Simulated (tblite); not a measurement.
Species: C3H6F4Si.
Numbering: `[CH3:1][CH2:2][Si@@H:3]([F:4])[C:5]([F:6])([F:7])[F:8]` (hydrogens: H9, H10, H11 on C1; H12, H13 on C2; H14 on Si3)

The geometry is computed with GFN2-xTB (gas phase).

(1) List the bond lengths, angles and torsions at this level.

Results:

(1) 
```tsv
bond	length (Å)	order
C1–C2	1.530	single
C2–Si3	1.889	single
Si3–F4	1.608	single
Si3–C5	1.948	single
C5–F6, C5–F7, C5–F8	1.348	single
C1–H9, C1–H10, C1–H11	1.087	single
C2–H12	1.092	single
C2–H13	1.095	single
Si3–H14	1.451	single
```

Bonds in one row agree within 0.01 Å and their mean is given. Orders are formal, as drawn. A selection of angles:
```tsv
angle	degrees
C1–C2–Si3	112.7
C2–Si3–F4	110.0
C2–Si3–C5	108.7
F4–Si3–C5	103.5
Si3–C5–F6	112.1
Si3–C5–F7	113.4
F6–C5–F7	105.8
```

Dihedral angles: C1–C2–Si3–F4 64° (synclinal); C2–Si3–C5–F6 70° (synclinal).

Si3 (fluorine-bound silicon) is distorted tetrahedral (angles from 103.5° to 120.2°). The 2 C–Si bonds span 1.889 Å (C2–Si3, drawn single) to 1.948 Å (Si3–C5, drawn single), a spread of 0.059 Å.

Point group: C1 (no symmetry element, even within 0.4 Å). Its GFN2-xTB frequencies are all real (lowest 21 cm⁻¹). The numbers are those of one conformer. 3 starts were optimised and ended at 0.00, 0.69 and 1.13 kcal/mol (GFN2-xTB); the lowest of these is shown.

On one thread, Arm Neoverse V1 (aarch64), no GPU (shared host), this took 0.5 s wall. That covers the optimisation of the geometry.
